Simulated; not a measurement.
Species: ortho-carborane (charge 0, multiplicity 1).

The numbers are results of B3LYP-D3(BJ)/def2-SVP, not measurements. No frequencies were computed at this level.

Input:
```yaml
crystal:
  periodic: [false, false, false]
  atoms:
    - { symbol: C, position_ang: [-0.718718, 1.163981, 0.651015] }
    - { symbol: C, position_ang: [0.472633, 1.391289, -0.368974] }
    - { symbol: B, position_ang: [-0.532299, -1.566676, 0.415422] }
    - { symbol: B, position_ang: [1.036747, -0.930916, 1.003633] }
    - { symbol: B, position_ang: [-1.030678, 0.867388, -1.010873] }
    - { symbol: B, position_ang: [0.869424, 0.806919, 1.19564] }
    - { symbol: B, position_ang: [-0.495661, -0.235361, 1.590199] }
    - { symbol: B, position_ang: [0.809373, -1.310691, -0.732986] }
    - { symbol: B, position_ang: [-0.863275, -0.870384, -1.202456] }
    - { symbol: B, position_ang: [0.497914, 0.211659, -1.59277] }
    - { symbol: B, position_ang: [1.65421, 0.174874, -0.250168] }
    - { symbol: B, position_ang: [-1.651932, -0.198425, 0.247561] }
    - { symbol: H, position_ang: [-1.173238, 2.055096, 1.066771] }
    - { symbol: H, position_ang: [0.742167, 2.420513, -0.572781] }
    - { symbol: H, position_ang: [-0.912296, -2.63961, 0.713244] }
    - { symbol: H, position_ang: [1.751328, -1.55432, 1.699423] }
    - { symbol: H, position_ang: [-1.670024, 1.67486, -1.577667] }
    - { symbol: H, position_ang: [1.35668, 1.578528, 1.936725] }
    - { symbol: H, position_ang: [-0.905751, -0.227261, 2.692661] }
    - { symbol: H, position_ang: [1.378616, -2.202509, -1.247708] }
    - { symbol: H, position_ang: [-1.461782, -1.452, -2.031257] }
    - { symbol: H, position_ang: [0.876109, 0.53503, -2.65864] }
    - { symbol: H, position_ang: [2.772848, 0.474633, -0.456238] }
    - { symbol: H, position_ang: [-2.802496, -0.166715, 0.490224] }
basis:
  gaussian: { orbitals: def2-svp }
hamiltonian:
  xc: b3lyp
  dispersion: d3bj
relax:
  max_steps: 150
```

Output:

```
Functional definition: B3LYP
2606 factors; integrals over basis functions are off by at most 3.5e-4 eV
mean field evaluation 1: about -9020.4466 eV, gradient 5.6e1 eV
mean field evaluation 2: about -9010.1870 eV, gradient 8.7e1 eV
mean field evaluation 4: about -9030.0972 eV, gradient 2.1e0 eV
mean field evaluation 8: about -9030.2868 eV, gradient 1.1e-1 eV
mean field evaluation 16: about -9030.2869 eV, gradient 8.1e-5 eV
mean field -9030.28687712 eV, -331.8569217857 hartree, gradient 8.1e-5 eV, S^2 0.000000; 0 other end points of the search recorded, 0 dependent functions left out
reference -9030.28722657 eV, -331.8569346278 hartree; 37, 37 occupied and 191, 191 virtual orbitals, 2606 factors
relax step   1: F+E_penalty+E_count = -9032.07274808 eV  Δ(F+E_penalty+E_count) = +0.000e0 eV  max|allowed force component| = 4.994e-1 eV/Å  Δτ_max = 0.0000 Å  (27 SCF iters, accepted)
these checks for a lower state are left out or cut short: starts, cluster_reference, orbital_swaps, neighbouring_geometries, increment
2606 factors; integrals over basis functions are off by at most 3.5e-4 eV
mean field -9030.35417820 eV, -331.8593950549 hartree, gradient 8.9e-6 eV, S^2 0.000000; 0 other end points of the search recorded, 0 dependent functions left out
reference -9030.35453140 eV, -331.8594080347 hartree; 37, 37 occupied and 191, 191 virtual orbitals, 2606 factors
relax step   2: F+E_penalty+E_count = -9032.13406941 eV  Δ(F+E_penalty+E_count) = -6.132e-2 eV  max|allowed force component| = 2.013e-1 eV/Å  Δτ_max = 0.0279 Å  (32 SCF iters, accepted)
these checks for a lower state are left out or cut short: starts, cluster_reference, orbital_swaps, neighbouring_geometries, increment
2606 factors; integrals over basis functions are off by at most 3.5e-4 eV
mean field -9030.36513546 eV, -331.8597977269 hartree, gradient 8.8e-6 eV, S^2 0.000000; 0 other end points of the search recorded, 0 dependent functions left out
reference -9030.36549012 eV, -331.8598107603 hartree; 37, 37 occupied and 191, 191 virtual orbitals, 2606 factors
relax step   3: F+E_penalty+E_count = -9032.14194587 eV  Δ(F+E_penalty+E_count) = -7.876e-3 eV  max|allowed force component| = 1.144e-1 eV/Å  Δτ_max = 0.0096 Å  (33 SCF iters, accepted)
these checks for a lower state are left out or cut short: starts, cluster_reference, orbital_swaps, neighbouring_geometries, increment
2606 factors; integrals over basis functions are off by at most 3.5e-4 eV
mean field evaluation 32: about -9030.1849 eV, gradient 1.1e0 eV
mean field -9030.36621806 eV, -331.8598375117 hartree, gradient 8.5e-6 eV, S^2 0.000000; 0 other end points of the search recorded, 0 dependent functions left out
reference -9030.36657266 eV, -331.8598505430 hartree; 37, 37 occupied and 191, 191 virtual orbitals, 2606 factors
relax step   4: F+E_penalty+E_count = -9032.14330594 eV  Δ(F+E_penalty+E_count) = -1.360e-3 eV  max|allowed force component| = 3.295e-2 eV/Å  Δτ_max = 0.0095 Å  (31 SCF iters, accepted)
these checks for a lower state are left out or cut short: starts, cluster_reference, orbital_swaps, neighbouring_geometries, increment
2606 factors; integrals over basis functions are off by at most 3.5e-4 eV
mean field -9030.36669956 eV, -331.8598552064 hartree, gradient 7.6e-6 eV, S^2 0.000000; 0 other end points of the search recorded, 0 dependent functions left out
reference -9030.36705414 eV, -331.8598682369 hartree; 37, 37 occupied and 191, 191 virtual orbitals, 2606 factors
relax step   5: F+E_penalty+E_count = -9032.14346160 eV  Δ(F+E_penalty+E_count) = -1.557e-4 eV  max|allowed force component| = 9.029e-3 eV/Å  Δτ_max = 0.0034 Å  (25 SCF iters, accepted)
2606 factors; integrals over basis functions are off by at most 3.5e-4 eV
mean field -9030.36669956 eV, -331.8598552064 hartree, gradient 7.6e-6 eV, S^2 0.000000; 1 other end points of the search recorded, 0 dependent functions left out
reference -9030.36705414 eV, -331.8598682369 hartree; 37, 37 occupied and 191, 191 virtual orbitals, 2606 factors
Total energy: -9032.14381617 eV, -331.9251630375 hartree
Atom 0 at    -0.730402     1.149010     0.660560 Å, force     0.004545    -0.004893    -0.004053 eV/Å
Atom 1 at     0.486680     1.381089    -0.381271 Å, force    -0.003402    -0.006672     0.002831 eV/Å
Atom 2 at    -0.531025    -1.568055     0.414323 Å, force    -0.003739    -0.003531     0.003090 eV/Å
Atom 3 at     1.033941    -0.924732     1.001738 Å, force    -0.001452    -0.005596    -0.002977 eV/Å
Atom 4 at    -1.030006     0.882682    -1.006493 Å, force     0.002635     0.002283     0.003588 eV/Å
Atom 5 at     0.865747     0.822304     1.194712 Å, force    -0.003097     0.002464    -0.002990 eV/Å
Atom 6 at    -0.499051    -0.242631     1.599307 Å, force     0.000454     0.001707    -0.001119 eV/Å
Atom 7 at     0.808498    -1.312609    -0.732315 Å, force     0.004164    -0.002048    -0.003589 eV/Å
Atom 8 at    -0.861611    -0.864362    -1.199236 Å, force     0.002572    -0.005700     0.001684 eV/Å
Atom 9 at     0.502446     0.207427    -1.603171 Å, force    -0.000773     0.001469     0.001522 eV/Å
Atom 10 at     1.665072     0.170398    -0.253214 Å, force    -0.001558     0.001550     0.000571 eV/Å
Atom 11 at    -1.661708    -0.205600     0.249312 Å, force     0.001108     0.001668    -0.000186 eV/Å
Atom 12 at    -1.185637     2.045295     1.077211 Å, force    -0.003479     0.007905     0.003199 eV/Å
Atom 13 at     0.756029     2.415575    -0.584863 Å, force     0.001977     0.009029    -0.001471 eV/Å
Atom 14 at    -0.925872    -2.654994     0.724563 Å, force     0.001229    -0.001598    -0.001097 eV/Å
Atom 15 at     1.767977    -1.535412     1.723245 Å, force     0.000304     0.001899     0.000769 eV/Å
Atom 16 at    -1.684035     1.690457    -1.590623 Å, force    -0.000729    -0.000066    -0.000892 eV/Å
Atom 17 at     1.367848     1.593254     1.952995 Å, force     0.000770    -0.000099     0.000830 eV/Å
Atom 18 at    -0.896269    -0.235233     2.725691 Å, force    -0.000036     0.000104    -0.000139 eV/Å
Atom 19 at     1.394585    -2.212483    -1.261748 Å, force    -0.000829    -0.001940     0.000640 eV/Å
Atom 20 at    -1.482271    -1.431895    -2.050704 Å, force    -0.000676     0.001921    -0.000348 eV/Å
Atom 21 at     0.867652     0.532812    -2.692815 Å, force     0.000020     0.000056     0.000142 eV/Å
Atom 22 at     2.805316     0.471110    -0.442936 Å, force    -0.000146     0.000026    -0.000055 eV/Å
Atom 23 at    -2.834005    -0.173507     0.475733 Å, force     0.000140     0.000065     0.000050 eV/Å
Dipole moment:    -0.085491     0.887793     0.097979 e Å
```

Cost: about 4 core-minutes (a rough figure).
